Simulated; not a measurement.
Gas-phase electronic energies from the program, PBE0-D4/def2-TZVP geometries. CCSD(T)/CBS adds triple-zeta CCSD(T) − MP2 to the extrapolated MP2 energy (def2 sets, frozen cores). This one scheme is used for every species. Functionals use def2-TZVPP. B3LYP here is the variant with VWN-RPA as its local correlation; programs differ in this. HSE06 is defined as in plane-wave codes.

Reaction (ligand exchange at a B–C bond): `BCC#C` + `BO` → `BOB` + `C#CC`

```csv
level,ΔE (kJ/mol),difference from CCSD(T)/CBS
LDA (SPW92),-99.8,9.0
PBE-D4,-99.1,9.7
revPBE-D4,-97.9,10.9
BLYP-D4,-107.9,0.9
r2SCAN-D4,-106.1,2.7
B97M-V,-107.8,1.0
PBE0-D4,-102.8,6.0
B3LYP-D4,-110.6,-1.8
r2SCANh-D4,-107.0,1.8
r2SCAN0-D4,-108.2,0.6
HSE06-D4,-102.7,6.1
BHLYP-D4,-115.7,-6.9
CAM-B3LYP-D4,-112.6,-3.8
ωB97X-V,-107.7,1.1
ωB97M-V,-107.6,1.2
PBE-QIDH,-107.5,1.3
PBE,-100.0,8.8
revPBE,-99.5,9.3
PBE0,-103.6,5.2
B3LYP,-112.1,-3.3
r2SCANh,-107.3,1.5
r2SCAN0,-108.6,0.2
HSE06,-103.6,5.2
BHLYP,-117.0,-8.2
CAM-B3LYP,-113.5,-4.7
LC-ωPBE,-104.0,4.8
RPA@PBE/def2-TZVPP,-108.8,0.0
HF/def2-SVP,-126.6,-17.8
MP2/def2-SVP,-118.5,-9.7
CCSD/def2-SVP,-117.8,-9.0
HF/def2-TZVPP,-124.0,-15.2
MP2/def2-TZVPP,-109.7,-0.9
SCS-MP2/def2-TZVPP,-112.5,-3.7
CCSD/def2-TZVPP,-110.4,-1.6
HF/def2-QZVPP,-124.8,-16.0
MP2/def2-QZVPP,-109.8,-1.0
SCS-MP2/def2-QZVPP,-112.6,-3.8
HF/CBS(def2),-125.0,-16.2
MP2/CBS(def2),-109.3,-0.5
CCSD/CBS(def2),-110.1,-1.3
CCSD(T)/CBS,-108.8,0
```

Largest T1 diagnostic among the species: 0.014.

At CCSD(T), def2-SVP lies −8.6 kJ/mol from the extrapolated value and def2-TZVPP −0.3 kJ/mol. Leaving LDA and LC-ωPBE aside and taking each functional with its dispersion term where it has one, the values spread over 17.9 kJ/mol, from BHLYP-D4 to revPBE-D4. From BLYP to BHLYP (50 % exact exchange), in def2-TZVPP and without D4, ΔE moves by −7.2 kJ/mol.

CCSD(T)/CBS has its own doubt, a few kJ/mol and more with outer-core shells, so smaller differences from it don't rank the levels.

Wall-clock times of runs on species here (5 to 9 atoms): CCSD(T)/def2-SVP single point (4 runs), 0.3 to 1.3 s each; BHLYP-D4/def2-TZVPP single point (4 runs), 0.66 to 1.4 s each; LC-wPBE/def2-TZVPP single point (3 runs), 0.75 to 4.9 s each; r2SCAN-D4/def2-TZVPP single point (4 runs), 1.4 to 1.9 s each; CCSD(T)/def2-TZVPP single point (4 runs), 2.5 to 21 s each; CCSD(T)/def2-QZVPP single point (2 runs), 37 to 71 s each. They ran on 2 to 4 threads of various Arm Neoverse and Intel Xeon processors (where recorded). Some hosts were shared with other jobs. The program was a development build.
